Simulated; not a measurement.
Lr LXXXIX, 15 electrons, occupied as [Ne] 3s2 3p3 (the NIST ground configuration). All-electron calculation, scalar-relativistic Kohn-Sham, r2SCAN, spin-unpolarised, spherical densities, finite nucleus; meta-GGA in the generalised Kohn-Sham scheme; Fermi nuclear charge, rms radius 5.95 fm (estimated from 0.836 A^(1/3) + 0.57 fm). Program: a radial shooting solver on a logarithmic mesh with Libxc functionals.

Normalised radial functions P(r) = r R(r), r in bohr:

```
   r/bohr * 2s, o 3d, + 4s (the largest magnitude, 4.72, reaches the edge; | marks zero, & curves that meet)
 0.001547                             o   +       *
 0.001952                             o   +        *
 0.002461                             o   +         *
 0.003079                             o    +         *
 0.003883                             o    +         *
 0.004897                             o    +         *
 0.006176                             o   +         *
 0.007788                             o  +        *
 0.009744                             o +     *
  0.01229                             +o *
   0.0155                         * + |o
  0.01954                 *      +    | o
  0.02445          *            +     |  o
  0.03083    *                 +      |    o
  0.03889  *                     +    |       o
  0.04904    *                       +|          o
  0.06185         *                   |   +          o
  0.07737                *            |        +       o
  0.09758                      *      |        +        o
   0.1231                          *  |   +           o
   0.1552                       +    *|           o
   0.1957               +             *      o
   0.2448               +             *  o
   0.3088                    +        *o
   0.3894                         +   &
   0.4911                            +&
   0.6193                             &
```

2s: eigenvalue -38800 eV, 1 radial node at r = 0.0135 bohr, <r> = 0.0475 bohr, 90 % of the charge inside 0.0745 bohr. 3d (empty): eigenvalue -12623.2 eV, 0 radial nodes, <r> = 0.109 bohr, 90 % of the charge inside 0.166 bohr. 4s (empty): eigenvalue -8090.0 eV, 3 radial nodes at r = 0.0123, 0.0519, 0.135 bohr, <r> = 0.222 bohr, 90 % of the charge inside 0.314 bohr.

Run time: the calculation behind this took 0.06 s of wall time on one thread (processor not recorded).
